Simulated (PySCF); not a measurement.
**Electric field gradients and quadrupole coupling constants**

Compound: C4H5FO3Si.
Structure used (GFN2-xTB), in Å, numbered top down from 1:
```
atom  x, y, z in Å
O1    -0.3186    1.7128    1.5149
C2     0.2620    0.9320    0.8074
O3     1.6218    0.9888    0.6970
C4     2.2367   -0.0974    0.0668
O5     1.6289   -0.5010   -1.1314
C6     0.2865   -0.5834   -1.0456
C7    -0.4262   -0.0156   -0.0618
Si8   -2.2904   -0.0383    0.1481
F9    -2.7761   -1.1405   -0.9305
H10    3.2592    0.2079   -0.1711
H11    2.2505   -0.9593    0.7615
H12   -0.1480   -1.1386   -1.8649
H13   -2.6642   -0.5696    1.4473
H14   -2.9227    1.2021   -0.2599
```

Field gradients from the PBE0/pcSseg-1 density (PySCF, non-relativistic), principal values in atomic units, ordered |Vxx| ≤ |Vyy| ≤ |Vzz|:

```json
{"atom": "O1", "Vxx": "0.6595", "Vyy": "0.9233", "Vzz": "-1.5828"}
{"atom": "O3", "Vxx": "-0.3633", "Vyy": "-1.3752", "Vzz": "1.7385"}
{"atom": "O5", "Vxx": "-0.3085", "Vyy": "-1.3837", "Vzz": "1.6922"}
```

Find the asymmetry η = (Vxx − Vyy)/Vzz and the couplings χ = eQV/h (234.96 MHz × Q in barn × V in au), with Q(17O) = −0.0256 b.

```
atom                 environment  nucleus     η  χzz (MHz)  χxx (MHz)  χyy (MHz)
  O1       ester carbonyl oxygen      17O  0.17       9.52      -3.97      -5.55
  O3  ester single-bonded oxygen      17O  0.58     -10.46       2.18       8.27
  O5         cyclic ether oxygen      17O  0.64     -10.18       1.86       8.32
```

What is Vzz at O3 in SI units (1 au = 9.71736 × 10²¹ V/m²)?

1.7385 au = 16.893 × 10²¹ V/m².

And the gradient at the other heavy atoms, for which no coupling is worked out here?

```tsv
atom	environment	Vzz (au)	η
C2	ester carbonyl carbon	-0.413	0.72
C4	sp3 carbon bearing two oxygens	-0.458	0.87
C6	vinylic carbon bearing oxygen	-0.475	0.39
C7	fully substituted alkene carbon	-0.156	0.87
Si8	fluorine-bound silicon	0.852	0.47
F9	silicon-bound fluorine	1.271	0.08
```

Were the hydrogens deuterons (Q(2H) = 0.00286 b), χzz would run from 111 kHz (H13 and H14) to 210 kHz (H12).

The structure is a single GFN2-xTB conformer in the gas phase; no vibrational or solvent corrections. GFN2-xTB bond lengths can be off by several hundredths of an ångström, more for odd bonds, and the gradients follow them. With so small a basis the couplings can be 20 % off.

The PBE0/pcSseg-1 NMR shielding run behind this (14 atoms in its input) needed 53 s of wall time on one thread of Arm Neoverse N1, with a peak memory of 0.82 GiB. The host was shared with other jobs, which can slow a run.
